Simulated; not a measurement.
Species: No XCVIII. Configuration: [He] 2s2 2p1. Calculated with a radial shooting solver on a logarithmic mesh with Libxc functionals: scalar-relativistic Kohn-Sham, SCAN, spin-polarised, spherical densities, finite nucleus; open shells are filled with parallel spins first (spin-orbit coupling, left out, can overturn this in heavy ions); meta-GGA in the generalised Kohn-Sham scheme; Fermi nuclear charge, rms radius 5.9 fm (estimated from 0.836 A^(1/3) + 0.57 fm).

Unscreened Slater integrals over Kohn-Sham orbitals (eV). They are taken over the spin-up orbitals.

integral    value
F0(2p,2p)  550.70
F2(2p,2p)  258.43
F0(2p,2s)  531.43
G1(2p,2s)  311.36
F0(2p,1s)  755.83
G1(2p,1s)  142.62
F0(2s,2s)  522.22
F0(2s,1s)  753.58
G0(2s,1s)  86.528
F0(1s,1s)  2278.3

Derived for the open shells (J is the average intra-shell exchange parameter used in DFT+U). 2p: J = F2/5 = 51.69 eV.

The calculation behind this needed 0.1 s of wall time on one thread (processor not recorded).
